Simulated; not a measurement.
A set of 12 reactions (ligand exchange), with CCSD(T)/CBS values in kJ/mol:

```csv
reaction,ΔE
`C[SiH2][S][SbH2]` + `BNC` → `BN(C)[SiH2]C` + `[SH][SbH2]`,27.7
`[SiH3]OC[SiH2]Cl` + CH₃OH → `CO[SiH2]Cl` + `CO[SiH3]`,-116.4
`BC(=O)OC` + `OCO` → `BOCO` + `COC=O`,-137.2
`[SiH3][O][AlH][SiH3]` + `BNC=C` → `BN([SiH3])C=C` + `[OH][AlH][SiH3]`,74.5
`N[SiH](Br)C=O` + H₂Se → `N[SiH]([SeH])Br` + `C=O`,-79.9
`C[SiH2][CH2][GeH3]` + `O[SiH2]S` → `O[SiH2][S][GeH3]` + `C[SiH2]C`,-54.0
`[F][Ga]([SH])[SH]` + H–F → `[F][Ga]([F])[SH]` + H₂S,17.8
`[OH][GeH2][SnH3]` + H₂Te → `[OH][GeH2][TeH]` + `[SnH4]`,-29.2
`C=CCB(Cl)Cl` + CH₃SH → `CSB(Cl)Cl` + `C=CC`,-72.1
`[AlH2][N]1C[SiH2]1` + `NC#C[SiH3]` → `[AlH2][NH]C#C[SiH3]` + `C1N[SiH2]1`,6.5
`CO[SiH2]CN` + H₂Se → `CO[SiH2][SeH]` + CH₃NH₂,-73.4
`BBC` + HBr → `BBBr` + CH₄,-93.4
```

Gas-phase electronic energies from the program, PBE0-D4/def2-TZVP geometries. CCSD(T)/CBS adds triple-zeta CCSD(T) − MP2 to the extrapolated MP2 energy (def2 sets, frozen cores). This one scheme is used for every species. DFT in def2-TZVPP. B3LYP here is the variant with VWN-RPA as its local correlation; programs differ in this. Elements past krypton have def2 core potentials. For Br, Ga, Ge, Sb, Se, Sn, Te outer-core shells are correlated without core-valence functions, which leaves a few kJ/mol of doubt a bond. Scalar relativity is left out up to krypton. One conformer a species, not always the lowest.

(1) Give the mean, mean absolute and largest difference (level minus CCSD(T)/CBS, kJ/mol) for: PBE-D4, r2SCAN-D4, B3LYP-D4, ωB97X-V, ωB97M-V, PBE, PBE0, B3LYP, HF/def2-TZVPP, MP2/def2-TZVPP, SCS-MP2/def2-TZVPP, CCSD/def2-TZVPP, CCSD(T)/def2-TZVPP, HF/def2-QZVPP. (An estimate is asked.)

The largest T1 diagnostic in the set is 0.018, for `BC(=O)OC` (customary mark 0.02).

CCSD(T)/CBS is a level of theory with its own doubt, and the functionals carry their triple-zeta basis error, so these figures describe this set and don't rank the functionals.

Results:

(1) Computed: 
```csv
level,mean,mean absolute,largest
PBE-D4,2.0,4.8,10.3
r2SCAN-D4,-0.4,3.9,-7.8
B3LYP-D4,0.4,3.6,-7.8
ωB97X-V,0.3,3.7,-13.0
ωB97M-V,0.4,3.5,-8.7
PBE,1.8,5.2,9.3
PBE0,1.1,3.8,7.3
B3LYP,0.3,4.9,-15.0
HF/def2-TZVPP,-2.3,9.4,27.6
MP2/def2-TZVPP,-2.8,3.1,-7.1
SCS-MP2/def2-TZVPP,-2.5,3.6,-11.7
CCSD/def2-TZVPP,0.0,3.8,-10.4
CCSD(T)/def2-TZVPP,-0.3,2.6,-7.9
HF/def2-QZVPP,-2.5,10.2,28.8
```

Wall times of runs on species here (2 to 15 atoms): PBE-D4/def2-TZVPP single point (47 runs), 0.2 to 3.9 s each on 2 to 4 threads, plus one NVIDIA H100 GPU for 2 of the runs; wB97X-V/def2-TZVPP single point (47 runs), 0.4 to 13 s each on 2 to 4 threads, plus one NVIDIA H100 GPU for 2 of the runs; wB97M-V/def2-TZVPP single point (47 runs), 0.55 to 17 s each on 2 to 4 threads, plus one NVIDIA H100 GPU for 2 of the runs; PBE0-D4/def2-TZVP vibrational analysis (39 runs), 1.2 s to 3.4 min each on 2 to 4 threads, plus one NVIDIA H100 GPU for one of the runs. They ran on various AMD EPYC, Arm Neoverse and Intel Xeon processors (where recorded). Some hosts and some GPUs were shared, and the program was a development build.
